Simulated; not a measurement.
## Ga11N11H28 rod of 4 cages (charge 0, multiplicity 1)

Calculation: PBE-D3(BJ)/def2-SVP run with an electronic-structure code.

```yaml
HOMO: -4.97 eV
dipole_moment: 23.23 D
LUMO: -2.07 eV
HOMO–LUMO gap: 2.89 eV
vertical ionisation energy (Delta-SCF): 6.94 eV
total_energy: -592830.43 eV
```

Bonded distances (Å): Ga1–N2 1.968, Ga1–N3 1.926, Ga1–N4 2.133, Ga1–H23 1.575, N2–Ga5 2.087, N2–Ga7 1.931, N2–H24 1.032, N3–Ga6 2.065, N3–Ga8 1.926, N3–Ga9 1.975, N4–Ga10 1.905, N4–Ga11 1.959, N4–H25 1.031, Ga5–N12 1.987, Ga5–H26 1.589, Ga5–H27 1.593, Ga6–N12 2.011, Ga6–H28 1.591, Ga6–H29 1.591, Ga7–N13 1.931, Ga7–N14 2.140, Ga7–H30 1.575, Ga8–N13 1.968, Ga8–N15 2.133, Ga8–H31 1.575, Ga9–N16 2.144, Ga9–H32 1.586, Ga9–H33 1.586, Ga10–N14 1.950, Ga10–N15 1.905, Ga10–N19 2.055, Ga11–N16 1.930, Ga11–N20 2.108, Ga11–H34 1.570, N12–Ga17 1.987, N12–H35 1.035, N13–Ga17 2.087, N13–H36 1.032, N14–H37 1.030, N14–H38 1.030, N15–Ga18 1.959, N15–H39 1.031, N16–Ga18 1.930, N16–H40 1.032, Ga17–H41 1.589, Ga17–H42 1.593, Ga18–N22 2.108, Ga18–H43 1.570, N19–Ga21 2.002, N19–H44 1.032, N19–H45 1.032, N20–Ga21 1.971, N20–H46 1.032, N20–H47 1.032, Ga21–N22 1.971, Ga21–H48 1.577, N22–H49 1.032, N22–H50 1.032. Angles (°): N2–Ga1–N3 108.4, N2–Ga1–N4 104.3, N2–Ga1–H23 114.7, N3–Ga1–N4 103.0, N3–Ga1–H23 122.4, N4–Ga1–H23 101.4, Ga1–N2–Ga5 106.8, Ga1–N2–Ga7 120.7, Ga1–N2–H24 109.3, Ga5–N2–Ga7 106.7, Ga5–N2–H24 101.4, Ga7–N2–H24 110.2, Ga1–N3–Ga6 105.8, Ga1–N3–Ga8 118.1, Ga1–N3–Ga9 111.2, Ga6–N3–Ga8 105.8, Ga6–N3–Ga9 103.5, Ga8–N3–Ga9 111.2, Ga1–N4–Ga10 109.6, Ga1–N4–Ga11 106.3, Ga1–N4–H25 103.0, Ga10–N4–Ga11 115.2, Ga10–N4–H25 112.6, Ga11–N4–H25 109.3, N2–Ga5–N12 99.2, N2–Ga5–H26 105.2, N2–Ga5–H27 104.3, N12–Ga5–H26 112.1, N12–Ga5–H27 111.5, H26–Ga5–H27 121.5, N3–Ga6–N12 102.1, N3–Ga6–H28 106.1, N3–Ga6–H29 106.1, N12–Ga6–H28 109.3, N12–Ga6–H29 109.3, H28–Ga6–H29 122.1, N2–Ga7–N13 105.4, N2–Ga7–N14 102.5, N2–Ga7–H30 121.3, N13–Ga7–N14 102.5, N13–Ga7–H30 121.3, N14–Ga7–H30 100.2, N3–Ga8–N13 108.4, N3–Ga8–N15 103.0, N3–Ga8–H31 122.4, N13–Ga8–N15 104.3, N13–Ga8–H31 114.7, N15–Ga8–H31 101.4, N3–Ga9–N16 102.2, N3–Ga9–H32 112.4, N3–Ga9–H33 112.4, N16–Ga9–H32 100.7, N16–Ga9–H33 100.7, H32–Ga9–H33 124.2, N4–Ga10–N14 112.0, N4–Ga10–N15 110.7, N4–Ga10–N19 107.8, N14–Ga10–N15 112.0, N14–Ga10–N19 106.3, N15–Ga10–N19 107.8, N4–Ga11–N16 104.7, N4–Ga11–N20 102.9, N4–Ga11–H34 118.5, N16–Ga11–N20 103.7, N16–Ga11–H34 121.6, N20–Ga11–H34 102.8, Ga5–N12–Ga6 114.5, Ga5–N12–Ga17 114.5, Ga5–N12–H35 104.2, Ga6–N12–Ga17 114.5, Ga6–N12–H35 102.9, Ga17–N12–H35 104.2, Ga7–N13–Ga8 120.7, Ga7–N13–Ga17 106.7, Ga7–N13–H36 110.2, Ga8–N13–Ga17 106.8, Ga8–N13–H36 109.3, Ga17–N13–H36 101.4, Ga7–N14–Ga10 111.4, Ga7–N14–H37 106.2, Ga7–N14–H38 106.2, Ga10–N14–H37 113.6, Ga10–N14–H38 113.6, H37–N14–H38 105.3, Ga8–N15–Ga10 109.6, Ga8–N15–Ga18 106.3, Ga8–N15–H39 103.0, Ga10–N15–Ga18 115.2, Ga10–N15–H39 112.6, Ga18–N15–H39 109.3, Ga9–N16–Ga11 107.0, Ga9–N16–Ga18 107.0, Ga9–N16–H40 99.2, Ga11–N16–Ga18 122.0, Ga11–N16–H40 109.6, Ga18–N16–H40 109.6, N12–Ga17–N13 99.2, N12–Ga17–H41 112.1, N12–Ga17–H42 111.5, N13–Ga17–H41 105.2, N13–Ga17–H42 104.3, H41–Ga17–H42 121.5, N15–Ga18–N16 104.7, N15–Ga18–N22 102.9, N15–Ga18–H43 118.5, N16–Ga18–N22 103.7, N16–Ga18–H43 121.6, N22–Ga18–H43 102.8, Ga10–N19–Ga21 115.1, Ga10–N19–H44 109.6, Ga10–N19–H45 109.6, Ga21–N19–H44 109.0, Ga21–N19–H45 109.0, H44–N19–H45 104.0, Ga11–N20–Ga21 120.0, Ga11–N20–H46 107.3, Ga11–N20–H47 105.2, Ga21–N20–H46 110.3, Ga21–N20–H47 109.4, H46–N20–H47 103.3, N19–Ga21–N20 102.8, N19–Ga21–N22 102.8, N19–Ga21–H48 112.8, N20–Ga21–N22 103.7, N20–Ga21–H48 116.5, N22–Ga21–H48 116.5, Ga18–N22–Ga21 120.0, Ga18–N22–H49 107.3, Ga18–N22–H50 105.2, Ga21–N22–H49 110.3, Ga21–N22–H50 109.4, H49–N22–H50 103.3.
Charge 0, spin multiplicity 1.
